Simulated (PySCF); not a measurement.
SMILES [Ge]([CH3])([CH2][Si](F)(F)F)([CH3])[CH3] (GFN2-xTB optimised geometry):

```
20

Si     1.538    -1.590     0.000
F      1.150    -2.499    -1.243
F      3.129    -1.590     0.000
F      1.167    -2.501     1.247
C      0.729     0.084     0.000
Ge    -1.253    -0.035     0.338
C     -2.051    -1.295    -0.967
C     -1.542    -0.653     2.200
C     -1.991     1.797     0.087
H      0.889     0.576    -0.957
H      1.173     0.720     0.764
H     -3.129    -1.339    -0.845
H     -1.650    -2.294    -0.827
H     -1.838    -0.984    -1.986
H     -2.604    -0.727     2.414
H     -1.101     0.040     2.911
H     -1.095    -1.630     2.353
H     -1.525     2.501     0.770
H     -1.823     2.146    -0.928
H     -3.060     1.806     0.273
```

Method: PBE0/def2-SVP run with PySCF.

Task: What are the frontier orbital energies and the dipole moment?

Result: HOMO-2 -8.69 eV, HOMO-1 -8.52 eV, HOMO -8.45 eV, LUMO 1.03 eV, LUMO+1 1.56 eV; dipole moment 3.46 D.

On the same geometry PBE/def2-SVP in PySCF 2.14.0 gives HOMO-2 -7.35 eV, HOMO-1 -7.21 eV, HOMO -7.13 eV, LUMO 0.20 eV, LUMO+1 0.69 eV; dipole moment 3.25 D.

Meta-Löwdin charges at PBE0/def2-SVP: Si1 1.53, F2 -0.47, F3 -0.46, F4 -0.47, C5 -0.67, Ge6 0.77, C7 -0.52, C8 -0.52, C9 -0.51, H10 0.14, H11 0.14, H12 0.11, H13 0.12, H14 0.11, H15 0.11, H16 0.11, H17 0.12, H18 0.11, H19 0.11, H20 0.11.
